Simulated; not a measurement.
A set of 12 reactions (substitution), with CCSD(T)/CBS values in kJ/mol:

| reaction | ΔE |
| --- | --- |
| `C[SiH2]C(F)S` + HBr → `C[SiH2]C(F)Br` + H₂S | 7.7 |
| `C=C(C)CCC` + `NBS` → `CNBS` + `C=CCCC` | 45.0 |
| `OC[Se]CF` + `CCO` → `CCOCF` + `OC[SeH]` | 1.8 |
| `FC=[Se]` + `PS` → `PSC=[Se]` + H–F | -59.4 |
| `S=CB(S)Cl` + `[OH][AlH2]` → `[AlH2][O]C=S` + `SBCl` | 34.7 |
| `CN([SiH2]F)[SiH2]Cl` + `NC#CO` → `COC#CN` + `F[SiH2]N[SiH2]Cl` | 2.3 |
| `C=NC[SeH]` + CH₃SH → `CSC[SeH]` + `C=N` | -16.0 |
| `CNCS` + `[SiH3]S` → `[SiH3]SCS` + CH₃NH₂ | -13.6 |
| `C[CH2][AlH][SeH]` + HCl → `Cl[CH2][AlH][SeH]` + CH₄ | 10.7 |
| `C=C(O)SC` + `CCC(=O)O` → `CCC(=O)OC` + `C=C(O)S` | 40.7 |
| `BS/C=C/BC` + HCl → `CB/C=C/Cl` + `BS` | 24.9 |
| `C=CC(O)=S` + H₂Se → `OC(=S)[SeH]` + `C=C` | 28.6 |

Program: an electronic-structure code. Geometries: PBE0-D4/def2-TZVP. ΔE: electronic, gas phase. CCSD(T)/CBS adds triple-zeta CCSD(T) − MP2 to the extrapolated MP2 energy (def2 sets, frozen cores). This one scheme is used for every species. Double bonds are as drawn, so ΔE can hold a change between cis and trans. DFT in def2-TZVPP. B3LYP here is the variant with VWN-RPA as its local correlation; programs differ in this. For Br, Se outer-core shells are correlated without core-valence functions, which leaves a few kJ/mol of doubt a bond. Scalar relativity is left out up to krypton. One conformer a species, not always the lowest.

Task: Give the mean, mean absolute and largest difference (level minus CCSD(T)/CBS, kJ/mol) for: PBE-D4, PBE0-D4, B3LYP-D4, ωB97M-V, B2PLYP, r2SCAN, B3LYP, MP2/def2-TZVPP, SCS-MP2/def2-TZVPP, CCSD(T)/def2-TZVPP, MP2/def2-QZVPP, HF/CBS(def2), MP2/CBS(def2), CCSD/CBS(def2). (Estimate.)

Result: the program gave:
```json
{"level": "PBE-D4", "mean": "-1.5", "mean absolute": "3.4", "largest": "-13.6"}
{"level": "PBE0-D4", "mean": "-0.4", "mean absolute": "2.6", "largest": "-13.4"}
{"level": "B3LYP-D4", "mean": "-1.9", "mean absolute": "4.1", "largest": "-13.4"}
{"level": "ωB97M-V", "mean": "0.3", "mean absolute": "3.8", "largest": "17.9"}
{"level": "B2PLYP", "mean": "-1.7", "mean absolute": "5.1", "largest": "-13.0"}
{"level": "r2SCAN", "mean": "-1.5", "mean absolute": "4.5", "largest": "-17.2"}
{"level": "B3LYP", "mean": "-2.5", "mean absolute": "8.7", "largest": "-20.1"}
{"level": "MP2/def2-TZVPP", "mean": "0.2", "mean absolute": "3.0", "largest": "-10.0"}
{"level": "SCS-MP2/def2-TZVPP", "mean": "-0.6", "mean absolute": "2.3", "largest": "-4.5"}
{"level": "CCSD(T)/def2-TZVPP", "mean": "0.5", "mean absolute": "2.9", "largest": "6.8"}
{"level": "MP2/def2-QZVPP", "mean": "-0.1", "mean absolute": "3.9", "largest": "-13.9"}
{"level": "HF/CBS(def2)", "mean": "-2.2", "mean absolute": "14.2", "largest": "33.7"}
{"level": "MP2/CBS(def2)", "mean": "-0.3", "mean absolute": "5.0", "largest": "-16.9"}
{"level": "CCSD/CBS(def2)", "mean": "0.3", "mean absolute": "1.8", "largest": "5.5"}
```

The largest T1 diagnostic in the set is 0.018, for `C=CC(O)=S` (customary mark 0.02).

CCSD(T)/CBS is a level of theory with its own doubt, and the functionals carry their triple-zeta basis error, so these figures describe this set and don't rank the functionals.

Wall-clock times of runs on species here (2 to 18 atoms): PBE-D4/def2-TZVPP single point (47 runs), 0.2 to 17 s each on 2 to 4 threads, plus one NVIDIA H100 GPU for 2 of the runs; B3LYP-D4/def2-TZVPP single point (47 runs), 0.25 to 16 s each on 2 to 4 threads, plus one NVIDIA H100 GPU for 2 of the runs; wB97M-V/def2-TZVPP single point (47 runs), 0.55 to 35 s each on 2 to 4 threads, plus one NVIDIA H100 GPU for 2 of the runs; CCSD(T)/def2-QZVPP single point (13 runs), 0.75 s to 5.5 min each on 2 to 4 threads, plus one NVIDIA H100 GPU for one of the runs; MP2/def2-QZVPP single point (34 runs), 4.1 to 38 s each on 2 to 4 threads, plus one NVIDIA H100 GPU for 5 of the runs; PBE0-D4/def2-TZVP vibrational analysis (37 runs), 1.2 s to 3.7 min each on 2 to 4 threads, plus one NVIDIA H100 GPU for one of the runs. They ran on various AMD EPYC, Arm Neoverse and Intel Xeon processors (where recorded). Some hosts and some GPUs were shared with other jobs. The program was a development build.
